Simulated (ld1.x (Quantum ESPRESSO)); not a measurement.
**rhenium (Re): variants of one RRKJ potential**

Base potential:

- Element: rhenium
- Generator: ld1.x (Quantum ESPRESSO) 7.5
- Type: norm-conserving RRKJ (Kleinman–Bylander form)
- Functional: PBE
- Relativity: scalar-relativistic
- Frozen core: [Xe] 4f14
- Valence charge: 7
- Reference configuration: 5d5 6s2 6p0
- Partial waves: 6p (bound, empty): rc 2.80 bohr; 5d (bound): rc 2.00 bohr; 6s (bound): rc 2.00 bohr
- Local potential: the s channel
- Core correction: a·sin(br)/r model core inside 1.60 bohr

Cutoffs, loose and tight: the cutoffs (Ry, on a coarse ladder) from which the occupation-weighted sum of valence levels, in a spherical-Bessel basis at the reference potential, stays within 10 and 1 mRy of its value at 400 Ry. They do not see the model core or the augmentation charge, which bear on the density cutoff. Test errors are all-electron minus pseudo excitation energies from the reference, over the configurations 5d5 6s1 6p0; 5d5 6s0 6p0; 5d4 6s0 6p0; 5d4 6s2 6p1; 5d5 6s0 6p1; 5d5.5 6s1.5 6p0; 5d3 6s0 6p0. A dash means not determined; rows that change the core or the reference have their own tests.

```csv
change,outcome,"cutoff, loose","cutoff, tight",bound ghosts,largest test error (meV)
base,generated,35 Ry,55 Ry,none,-689
core correction a·sin(br)/r model core inside 0.88 bohr,generated,35 Ry,55 Ry,none,-697
functional LDA (PZ),generated,35 Ry,50 Ry,none,-644
wave 6s (bound): rc 2.00 bohr becomes 6s (bound): rc 2.08 bohr,generated,30 Ry,40 Ry,none,-679
"core [Kr] 4d10 4f14, valence charge 15; reference 5s2 5p6 5d5 6s1.5 6p0; waves now 5s (bound): rc 1.05 bohr; 5p (bound): rc 1.70 bohr; 5d (bound): rc 2.55 bohr; local potential all-electron potential smoothed inside 1.15 bohr (lloc = -1); core correction none",failed: compute_chi: n is too large,–,–,–,–
local potential all-electron potential smoothed inside 1.85 bohr (lloc = -2),failed: compute_chi: n is too large,–,–,–,–
"all radii but the core radius scaled by about 0.81 (s 1.62, p 2.28, d 1.62 bohr)",failed: compute_chi: n is too large,–,–,–,–
"all radii but the core radius scaled by about 0.82 (s 1.64, p 2.28, d 1.64 bohr)",failed: compute_chi: n is too large,–,–,–,–
```

(1) What comes out with this change to the base: wave 5d (bound): rc 2.00 bohr becomes 5d (bound): rc 2.46 bohr?

(2) What comes out with this change to the base: wave 6p (bound): rc 2.80 bohr becomes 6p (bound): rc 3.00 bohr?

(3) What comes out with this change to the base: type ultrasoft; waves now 6s (bound): rcut 1.75, rcutus 2.00 bohr; 6s channel at 2.7 Ry: rcut 1.75, rcutus 2.00 bohr; 6p (bound): rcut 2.45, rcutus 2.80 bohr; 6p channel at 0.7 Ry: rcut 2.45, rcutus 2.80 bohr; 5d (bound): rcut 1.75, rcutus 2.00 bohr; 5d channel at 0.25 Ry: rcut 1.75, rcutus 2.00 bohr; local potential all-electron potential smoothed inside 1.85 bohr (lloc = -1); augmentation PSQ, radius 1.75 bohr?

Answers

(1) outcome: generated; cutoff, loose: 30 Ry; cutoff, tight: 50 Ry; bound ghosts: none; largest test error (meV): -628.

(2) outcome: failed: compute_phi: phi has nodes before r_c. Cause: the RRKJ expansion in Bessel functions gave a pseudo-wave with a node inside its radius.

(3) outcome: failed: chargeps: negative rho. Cause: the pseudo-density turned negative during the self-consistent test, most likely because a state had been found with a wrong node count and its wave set to zero before.

Cost: 11 timed runs behind this (6 unconverged or failed) lasted 0.63 to 3.7 s of wall time each (median 1.1 s), on one thread (processor not recorded).
